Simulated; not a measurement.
Reactions of CH9NO2Si2 (`C[Si](N)(O)O[SiH3]`).

Isolated molecules relaxed with PBE0-D4/def2-TZVP; ΔE leaves out vibrations. CCSD(T)/CBS is the MP2 limit (def2-TZVPP, def2-QZVPP) plus CCSD(T) − MP2 in def2-TZVPP, frozen cores. For Br, Ge outer-core shells are correlated without core-valence functions, which leaves a few kJ/mol of doubt a bond. Scalar relativity is left out up to krypton. One conformer a species, not always the lowest.

Question: Order these by ΔE at CCSD(T)/CBS, lowest first. (An estimate is asked.)
A. `C[Si](N)(O)O[SiH3]` + `C=C[Si](O)(O)C=C` → `C=C[Si](C)(N)O` + `C=C[Si](O)(O)O[SiH3]`
B. `C[Si](N)(O)O[SiH3]` + `NC(F)([SiH3])[SiH3]` → `N[Si](N)(O)O[SiH3]` + `CC(F)([SiH3])[SiH3]`
C. `C[Si](N)(O)O[SiH3]` + `CSC(C)S` → `CSC([SiH3])S` + `CO[Si](C)(N)O`
D. `C[Si](N)(O)O[SiH3]` + `[AlH2][NH][SiH2][SiH3]` → `C[Si](N)(O)[SiH3]` + `[AlH2][NH][SiH2]O[SiH3]`
E. `C[Si](N)(O)O[SiH3]` + `C[O][AlH][Br]` → `C[SiH](N)O[SiH3]` + `C[O][Al]([OH])[Br]`
F. `C[Si](N)(O)O[SiH3]` + `Cl[Si](Cl)(Cl)Br` → `C[Si](N)(O)Br` + `[SiH3]O[Si](Cl)(Cl)Cl`
G. `C[Si](N)(O)O[SiH3]` + `[CH2]1[S][GeH2]1` → `C[SiH](O)O[SiH3]` + `[NH2][GeH]1[CH2][S]1`
H. `C[Si](N)(O)O[SiH3]` + `O[SiH2][SiH3]` → `C[SiH](N)O` + `O[SiH2][SiH2]O[SiH3]`

Answer: B (-73.7 kJ/mol), F (-18.8 kJ/mol), E (-10.2 kJ/mol), A (+6.0 kJ/mol), D (+19.2 kJ/mol), H (+45.2 kJ/mol), G (+65.1 kJ/mol), C (+176.1 kJ/mol).

Largest T1 diagnostic: 0.013, for `NC(F)([SiH3])[SiH3]`.

Wall times of runs on species here (5 to 15 atoms): PBE0-D4/def2-TZVPP single point (25 runs), 1.9 to 16 s each on 2 to 4 threads, plus one NVIDIA H100 GPU for 10 of the runs; PBE0-D4/def2-TZVP vibrational analysis (8 runs), 70 s to 4 min each on 2 to 4 threads. They ran on various AMD EPYC, Arm Neoverse and Intel Xeon processors (where recorded). Some hosts and some GPUs were shared with other jobs. The program was a development build.
